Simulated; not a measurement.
Reactions of AlClH4Si, SMILES `[SiH3][AlH][Cl]`.

Computed with an electronic-structure code on PBE0-D4/def2-TZVP structures; ΔE is electronic, products minus reactants. CBS: MP2 limit from def2 TZ/QZ plus the TZ coupled-cluster correction, frozen cores. This one scheme is used for every species. DFT in def2-TZVPP. B3LYP here is the variant with VWN-RPA as its local correlation; programs differ in this. For Br outer-core shells are correlated without core-valence functions, which leaves a few kJ/mol of doubt a bond. Scalar relativity is left out up to krypton. One conformer a species, not always the lowest. Close contacts that the SMILES don't draw, and that count in the energies: O···B 1.68 Å in `BCO`.

```csv
reaction,PBE-D4 (kJ/mol),ωB97M-V (kJ/mol),B2PLYP (kJ/mol),B3LYP-D4 (kJ/mol),CCSD(T)/CBS(def2) (kJ/mol)
`[SiH3][AlH][Cl]` + PH₃ → `[SiH3][AlH][PH2]` + HCl,105,122,122,120,117
`[SiH3][AlH][Cl]` + `OBS` → `SB[O][AlH][Cl]` + SiH₄,-117,-145,-148,-145,-142
`[SiH3][AlH][Cl]` + silanol → `[SiH3][O][AlH][SiH3]` + HCl,11,7,4,2,5
`[SiH3][AlH][Cl]` + `N[SiH3]` → `[SiH3][NH][AlH][Cl]` + SiH₄,-85,-108,-106,-104,-104
`[SiH3][AlH][Cl]` + HBr → `[SiH3][AlH][Br]` + HCl,0,0,1,1,-2
`[SiH3][AlH][Cl]` → `[AlH2][Cl]` + `[SiH2]`,259,233,238,239,243
`[SiH3][AlH][Cl]` → `[AlH2][SiH2]Cl`,83,84,87,84,86
`[SiH3][AlH][Cl]` + `BCO` → `BC[O][AlH][Cl]` + SiH₄,-108,-139,-143,-145,-135
`[SiH3][AlH][Cl]` + `[SiH3][NH][AlH][Cl]` → `[SiH3][N]([SiH3])[AlH][Cl]` + `[AlH2][Cl]`,-28,-53,-45,-46,-49
`[SiH3][AlH][Cl]` + H₂O → `[OH][AlH][Cl]` + SiH₄,-119,-144,-147,-141,-136
```

Largest T1 diagnostic: 0.014, for `[SiH3][AlH][PH2]`.

Wall-clock times of runs on species here (2 to 12 atoms): PBE0-D4/def2-TZVPP single point (21 runs), 0.2 to 9.5 s each on 2 to 4 threads, plus one NVIDIA H100 GPU for one of the runs; PBE0-D4/def2-TZVP vibrational analysis (19 runs), 0.8 s to 3.2 min each on 2 to 4 threads, plus one NVIDIA H100 GPU for one of the runs. They ran on various AMD EPYC and Arm Neoverse processors (where recorded). Some hosts and some GPUs were shared, and the program was a development build.
